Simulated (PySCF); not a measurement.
# Computed data sheet: `C(=C)CCNCC`

Species: C6H13N.
Atom-mapped SMILES: `[CH2:1]=[CH:2][CH2:3][CH2:4][NH:5][CH2:6][CH3:7]` (hydrogens: H8, H9 on C1; H10 on C2; H11, H12 on C3; H13, H14 on C4; H15 on N5; H16, H17 on C6; H18, H19, H20 on C7)

Structural features include: C=C double bond and amine.

PBE0-D3(BJ)/def2-SVP geometry optimisation, gas phase (PySCF):

```yaml
Point_group: C1
Rotational_constants_A_B_C: 4.764, 1.231, 1.045 GHz
```

PBE0/def2-SVPD ground state and vertical TDDFT (core frozen in the response) (PySCF):

```yaml
Dipole_moment: 0.79 D
HOMO_energy: -6.33 eV
LUMO_energy: 0.13 eV
HOMO–LUMO_gap: 6.46 eV
Lowest_singlet_excitation: 5.41 eV (229 nm, f = 0.011)
Strongest_line_among_the_6_lowest_singlet_transitions: S6 at 7.25 eV (171 nm, f = 0.245)
Static_isotropic_polarisability: 85.8 au
Electronic_spatial_extent_⟨r²⟩_about_the_centre_of_nuclear_charge: 1182 bohr²
```

Monoisotopic mass from the formula: 99.1048 u.

S1 lies 1.05 eV below the HOMO–LUMO gap; its leading configuration is HOMO→LUMO, weight 0.99. The dipole equals about 2.6 × 10⁻³⁰ C·m (1 D = 3.33564 × 10⁻³⁰ C·m). The rotational constants make it an asymmetric top with κ = (2B − A − C)/(A − C) = -0.90, nearer the prolate limit (−1). The principal polarisabilities are 73.6, 87.0 and 96.7 au; their mean is the isotropic value.

Conformer computed: `[CH2:1]=[CH:2][CH2:3][CH2:4][NH:5][CH2:6][CH3:7]`: C1–C2–C3–C4 115°, C2–C3–C4–N5 -65°, C3–C4–N5–C6 173°, C4–N5–C6–C7 -179°.

One conformer stands for the species.

Wall times with 20 atoms in the input: TDDFT PBE0/def2-SVPD, 59 s; PBE0-D3(BJ)/def2-SVP geometry optimisation, 1.8 min. They ran on one thread of Intel Xeon Platinum 8488C. This isn't a like-for-like benchmark. The hosts were shared with other jobs.
